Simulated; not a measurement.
# Nudged elastic band run: C2H4BN

input.yaml

```yaml
crystal:
  periodic: [false, false, false]
  atoms:
    - { symbol: B, position_ang: [-0.717259, 1.247057, -0.486137] }
    - { symbol: "N", position_ang: [0.18378, 0.183265, -0.608639] }
    - { symbol: C, position_ang: [0.436561, -0.796496, 0.354993] }
    - { symbol: C, position_ang: [0.650804, -1.640334, 1.181624] }
    - { symbol: H, position_ang: [-0.813103, 1.983209, -1.390007] }
    - { symbol: H, position_ang: [-1.334015, 1.360491, 0.500089] }
    - { symbol: H, position_ang: [0.74841, 0.056935, -1.477524] }
    - { symbol: H, position_ang: [0.844832, -2.394138, 1.925601] }
basis:
  gaussian: { orbitals: STO-3G }
hamiltonian:
  xc: pbe0
neb:
  order_check: false
  images: 9
  f_tol: 0.05
  max_iterations: 60
  final_atoms:
    - { symbol: B, position_ang: [-1.60519768, 0.85664726, -0.39665655] }
    - { symbol: "N", position_ang: [-0.96378358, -0.02303058, 0.19383092] }
    - { symbol: C, position_ang: [-0.26833536, -0.98056533, 0.83469358] }
    - { symbol: C, position_ang: [0.35456003, -1.83797695, 1.40897821] }
    - { symbol: H, position_ang: [-2.20327781, 1.67744132, -0.94678519] }
    - { symbol: H, position_ang: [1.6810409, 1.47098456, -1.20863928] }
    - { symbol: H, position_ang: [2.0938388, 1.44055177, -1.8072503] }
    - { symbol: H, position_ang: [0.91116471, -2.60406306, 1.92182861] }
  initial_path:
    images:
      - { positions_ang: [[-0.717259, 1.247057, -0.486137], [0.18378, 0.183265, -0.608639], [0.436561, -0.796496, 0.354993], [0.650804, -1.640334, 1.181624], [-0.813103, 1.983209, -1.390007], [-1.334015, 1.360491, 0.500089], [0.74841, 0.056935, -1.477524], [0.844832, -2.394138, 1.925601]] }
      - { positions_ang: [[-0.68885554, 1.21394466, -0.49342751], [0.20175864, 0.14308252, -0.59955786], [0.44220441, -0.81866391, 0.36888714], [0.64621513, -1.65330879, 1.20604191], [-0.77665501, 1.93973959, -1.40628947], [-1.30731035, 1.34550487, 0.48898297], [0.65182792, 0.22471322, -1.51987695], [0.8308248, -2.39502316, 1.95523976]] }
      - { positions_ang: [[-0.66045209, 1.18083232, -0.50071801], [0.21973728, 0.10290004, -0.59047672], [0.44784782, -0.84083183, 0.38278128], [0.64162626, -1.66628358, 1.23045982], [-0.74020701, 1.89627019, -1.42257194], [-1.2806057, 1.33051874, 0.47787694], [0.55524584, 0.39249143, -1.5622299], [0.8168176, -2.39590831, 1.98487853]] }
      - { positions_ang: [[-0.63204863, 1.14771997, -0.50800852], [0.23771592, 0.06271756, -0.58139559], [0.45349123, -0.86299974, 0.39667542], [0.63703738, -1.67925837, 1.25487774], [-0.70375902, 1.85280078, -1.43885441], [-1.25390105, 1.31553262, 0.46677091], [0.45866377, 0.56026965, -1.60458285], [0.8028104, -2.39679347, 2.01451729]] }
      - { positions_ang: [[-0.60364518, 1.11460763, -0.51529902], [0.25569456, 0.02253507, -0.57231445], [0.45913464, -0.88516766, 0.41056956], [0.63244851, -1.69223316, 1.27929565], [-0.66731102, 1.80933138, -1.45513688], [-1.22719641, 1.30054649, 0.45566488], [0.36208169, 0.72804786, -1.6469358], [0.7888032, -2.39767862, 2.04415606]] }
      - { positions_ang: [[-0.57524172, 1.08149529, -0.52258953], [0.2736732, -0.01764741, -0.56323331], [0.46477805, -0.90733557, 0.4244637], [0.62785964, -1.70520794, 1.30371356], [-0.63086303, 1.76586197, -1.47141936], [-1.20049176, 1.28556036, 0.44455885], [0.26549961, 0.89582608, -1.68928874], [0.774796, -2.39856378, 2.07379482]] }
      - { positions_ang: [[-0.78123291, 1.03652568, -0.49740293], [0.02618185, -0.01872404, -0.41182047], [0.31815537, -0.92198152, 0.50650968], [0.57319972, -1.73176174, 1.32476649], [-0.94534598, 1.74817784, -1.36649252], [-0.62418523, 1.3226452, 0.11391922], [0.63116745, 1.00477122, -1.71288106], [0.80206974, -2.43966364, 2.04340158]] }
      - { positions_ang: [[-0.98722411, 0.99155608, -0.47221633], [-0.22130951, -0.01980068, -0.26040762], [0.17153269, -0.93662748, 0.58855565], [0.51853979, -1.75831554, 1.34581942], [-1.25982894, 1.73049371, -1.26156569], [-0.04787869, 1.35973004, -0.2167204], [0.99683529, 1.11371636, -1.73647337], [0.82934348, -2.48076349, 2.01300834]] }
      - { positions_ang: [[-1.1932153, 0.94658647, -0.44702974], [-0.46880087, -0.02087731, -0.10899477], [0.02491, -0.95127343, 0.67060163], [0.46387987, -1.78486935, 1.36687235], [-1.5743119, 1.71280958, -1.15663886], [0.52842784, 1.39681488, -0.54736003], [1.36250312, 1.2226615, -1.76006568], [0.85661722, -2.52186335, 1.9826151]] }
      - { positions_ang: [[-1.39920649, 0.90161687, -0.42184314], [-0.71629222, -0.02195395, 0.04241807], [-0.12171268, -0.96591938, 0.7526476], [0.40921995, -1.81142315, 1.38792528], [-1.88879485, 1.69512545, -1.05171202], [1.10473437, 1.43389972, -0.87799965], [1.72817096, 1.33160663, -1.78365799], [0.88389096, -2.5629632, 1.95222186]] }
      - { positions_ang: [[-1.60519768, 0.85664726, -0.39665655], [-0.96378358, -0.02303058, 0.19383092], [-0.26833536, -0.98056533, 0.83469358], [0.35456003, -1.83797695, 1.40897821], [-2.20327781, 1.67744132, -0.94678519], [1.6810409, 1.47098456, -1.20863928], [2.0938388, 1.44055177, -1.8072503], [0.91116471, -2.60406306, 1.92182861]] }
```

Launched with:

```bash
$ dft run input.yaml --threads 1 --pin off --max-ram 2048MiB --backend cpu --events-out ev --progress --plain --runs-dir out
```

Output, in part (warnings, iteration lines, the closing report on the highest movable image, with atoms numbered from 0):

```
NEB end point (image 0): max|allowed force component| = 1.800e-2 eV/Å (the criterion of neb.relax_end_points is 1.000e-2)
NEB end point (image 10): max|allowed force component| = 8.702e-3 eV/Å (the criterion of neb.relax_end_points is 1.000e-2)
NEB iter   1: max|band force component| = 4.582e1 eV/Å  barrier→ = 16.1586 eV  barrier← = 14.3222 eV  Δτ_max = 0.2000 Å  (276 SCF iters)
NEB iter   2: max|band force component| = 7.600e0 eV/Å  barrier→ = 8.8566 eV  barrier← = 7.0202 eV  Δτ_max = 0.2000 Å  (275 SCF iters)
NEB iter   3: max|band force component| = 2.142e1 eV/Å  barrier→ = 6.6830 eV  barrier← = 4.8466 eV  Δτ_max = 0.1008 Å  (265 SCF iters)
NEB iter   4: max|band force component| = 8.004e0 eV/Å  barrier→ = 5.8972 eV  barrier← = 4.0607 eV  Δτ_max = 0.2000 Å  (253 SCF iters)
NEB iter   5: max|band force component| = 4.314e0 eV/Å  barrier→ = 4.3709 eV  barrier← = 2.5344 eV  Δτ_max = 0.2000 Å  (276 SCF iters)
NEB iter   6: max|band force component| = 4.219e0 eV/Å  barrier→ = 4.8407 eV  barrier← = 3.0042 eV  Δτ_max = 0.1992 Å  (274 SCF iters)
NEB iter   7: max|band force component| = 2.603e0 eV/Å  barrier→ = 4.8896 eV  barrier← = 3.0531 eV  Δτ_max = 0.2000 Å  (271 SCF iters)
NEB iter   8: max|band force component| = 5.224e0 eV/Å  barrier→ = 4.6524 eV  barrier← = 2.8159 eV  Δτ_max = 0.1010 Å  (265 SCF iters)
NEB iter   9: max|band force component| = 3.298e0 eV/Å  barrier→ = 4.0584 eV  barrier← = 2.2219 eV  Δτ_max = 0.1995 Å  (250 SCF iters)
NEB iter  10: max|band force component| = 6.674e0 eV/Å  barrier→ = 4.5516 eV  barrier← = 2.7151 eV  Δτ_max = 0.0996 Å  (276 SCF iters)
NEB iter  11: max|band force component| = 1.999e0 eV/Å  barrier→ = 4.6742 eV  barrier← = 2.8377 eV  Δτ_max = 0.2000 Å  (255 SCF iters)
NEB iter  12: max|band force component| = 2.402e0 eV/Å  barrier→ = 4.5509 eV  barrier← = 2.7145 eV  Δτ_max = 0.1013 Å  (267 SCF iters)
NEB iter  13: max|band force component| = 1.825e0 eV/Å  barrier→ = 4.1403 eV  barrier← = 2.3038 eV  Δτ_max = 0.1000 Å  (257 SCF iters)
NEB iter  14: max|band force component| = 1.314e0 eV/Å  barrier→ = 4.2668 eV  barrier← = 2.4303 eV  Δτ_max = 0.1000 Å  (256 SCF iters)
NEB iter  15: max|band force component| = 7.977e-1 eV/Å  barrier→ = 4.2524 eV  barrier← = 2.4160 eV  Δτ_max = 0.1019 Å  (257 SCF iters)
NEB iter  16: max|band force component| = 6.847e-1 eV/Å  barrier→ = 4.3154 eV  barrier← = 2.4789 eV  Δτ_max = 0.1014 Å  (251 SCF iters)
NEB iter  17: max|band force component| = 6.666e-1 eV/Å  barrier→ = 4.3422 eV  barrier← = 2.5057 eV  Δτ_max = 0.0501 Å  (244 SCF iters)
NEB iter  18: max|band force component| = 4.563e-1 eV/Å  barrier→ = 4.2969 eV  barrier← = 2.4604 eV  CI = image 5  Δτ_max = 0.0504 Å  (254 SCF iters)
NEB iter  19: max|band force component| = 5.260e-1 eV/Å  barrier→ = 4.2923 eV  barrier← = 2.4559 eV  CI = image 5  Δτ_max = 0.0251 Å  (251 SCF iters)
NEB iter  20: max|band force component| = 3.749e-1 eV/Å  barrier→ = 4.2745 eV  barrier← = 2.4381 eV  CI = image 5  Δτ_max = 0.0502 Å  (241 SCF iters)
NEB iter  21: max|band force component| = 3.841e-1 eV/Å  barrier→ = 4.2491 eV  barrier← = 2.4126 eV  CI = image 5  Δτ_max = 0.0500 Å  (243 SCF iters)
NEB iter  22: max|band force component| = 5.007e-1 eV/Å  barrier→ = 4.2213 eV  barrier← = 2.3848 eV  CI = image 5  Δτ_max = 0.0502 Å  (247 SCF iters)
NEB iter  23: max|band force component| = 4.372e-1 eV/Å  barrier→ = 4.1964 eV  barrier← = 2.3599 eV  CI = image 5  Δτ_max = 0.0704 Å  (245 SCF iters)
NEB iter  24: max|band force component| = 3.244e-1 eV/Å  barrier→ = 4.1714 eV  barrier← = 2.3349 eV  CI = image 5  Δτ_max = 0.0682 Å  (243 SCF iters)
NEB iter  25: max|band force component| = 3.062e-1 eV/Å  barrier→ = 4.1519 eV  barrier← = 2.3154 eV  CI = image 5  Δτ_max = 0.0493 Å  (232 SCF iters)
NEB iter  26: max|band force component| = 2.212e-1 eV/Å  barrier→ = 4.1484 eV  barrier← = 2.3119 eV  CI = image 5  Δτ_max = 0.0555 Å  (245 SCF iters)
NEB iter  27: max|band force component| = 1.376e-1 eV/Å  barrier→ = 4.1474 eV  barrier← = 2.3109 eV  CI = image 5  Δτ_max = 0.0668 Å  (243 SCF iters)
NEB iter  28: max|band force component| = 5.135e-2 eV/Å  barrier→ = 4.1472 eV  barrier← = 2.3107 eV  CI = image 5  Δτ_max = 0.0650 Å  (215 SCF iters)
NEB iter  29: max|band force component| = 3.724e-2 eV/Å  barrier→ = 4.1471 eV  barrier← = 2.3106 eV  CI = image 5  Δτ_max = 0.0000 Å  (429 SCF iters)
Total energy: -4240.62049734 eV, -155.8399288816 hartree
Atom 0 at    -0.530075     0.898158    -0.914577 Å, force     0.012188     0.010371     0.011791 eV/Å
Atom 1 at    -0.523849    -0.445123    -0.648770 Å, force     0.018844     0.001287     0.019717 eV/Å
Atom 2 at     0.123383    -1.062230     0.373761 Å, force    -0.025499     0.003200    -0.020679 eV/Å
Atom 3 at     0.650461    -1.724979     1.243219 Å, force     0.009505     0.000874     0.005534 eV/Å
Atom 4 at    -1.059295     1.482766    -1.764438 Å, force    -0.000833    -0.002029    -0.000984 eV/Å
Atom 5 at    -0.317689     1.633766     0.150157 Å, force    -0.011287    -0.002804    -0.003007 eV/Å
Atom 6 at     0.532494     1.518157    -0.459531 Å, force    -0.002599    -0.008060    -0.011326 eV/Å
Atom 7 at     1.124580    -2.300527     2.020179 Å, force    -0.000319    -0.002839    -0.001047 eV/Å
Dipole moment:     0.321249     0.336791     0.384239 e Å
```

The run converged. Neighbouring images differ by up to 1.5 eV, so the band resolves the path poorly. A vibrational analysis at the climbing image gives one clearly imaginary mode, 1241i cm⁻¹: a first-order saddle point. The orbitals stay closed-shell, which can raise the energy where a bond breaks towards radicals; this wasn't checked here. Limits of this set-up: minimal basis.

Final band (atoms are numbered from 1 in the order of the input):

```
image  path coordinate (Å)  energy (eV)  B1–H6 (Å)  N2–H7 (Å)  H6–H7 (Å)
    0                 0.00         0.00       1.17       1.04       3.15
    1                 0.57         0.46       1.16       1.04       2.98
    2                 1.14         1.65       1.17       1.09       2.50
    3                 1.72         3.02       1.16       1.45       1.97
    4                 2.29         3.62       1.19       2.05       1.69
    5                 2.86         4.15       1.31       2.24       1.05
    6                 3.50         2.67       1.94       2.44       0.75
    7                 4.13         2.02       2.53       2.74       0.73
    8                 4.77         1.87       3.01       3.06       0.73
    9                 5.40         1.84       2.96       3.59       0.73
   10                 6.03         1.84       3.44       3.94       0.73
```

Run time: 2.4 min on 1 thread of Intel(R) Xeon(R) 6975P-C (Granite Rapids), with other jobs on the host, peak memory 0.11 GiB.
